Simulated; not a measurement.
Species: Ir71+. Configuration: 1s1.5 2s2 2p2.5 (fractional occupations, a model configuration). All-electron calculation, scalar-relativistic Kohn-Sham, revPBE, spin-polarised, spherical densities, point nucleus; open shells are filled with parallel spins first (spin-orbit coupling, left out, can overturn this in heavy ions). Program: a radial shooting solver on a logarithmic mesh with Libxc functionals.

Unscreened Slater integrals over Kohn-Sham orbitals (hartree). They are taken over the spin-up orbitals. Empty in this configuration: 3s.

integral,value
"F0(2p,2p)",14.416
"F2(2p,2p)",6.8421
"F0(2p,2s)",13.392
"G1(2p,2s)",7.6276
"F0(2p,1s)",19.585
"G1(2p,1s)",3.8815
"F0(2p,3s)",7.0153
"G1(2p,3s)",0.75838
"F0(2s,2s)",12.758
"F0(2s,1s)",18.100
"G0(2s,1s)",1.9217
"F0(2s,3s)",6.8817
"G0(2s,3s)",0.61456
"F0(1s,1s)",54.878
"F0(1s,3s)",8.1833
"G0(1s,3s)",0.46995
"F0(3s,3s)",5.3777

Derived for the open shells (J is the average intra-shell exchange parameter used in DFT+U). 2p: J = F2/5 = 1.368 hartree.

The run behind this took 0.08 s of wall time on one thread (processor not recorded).
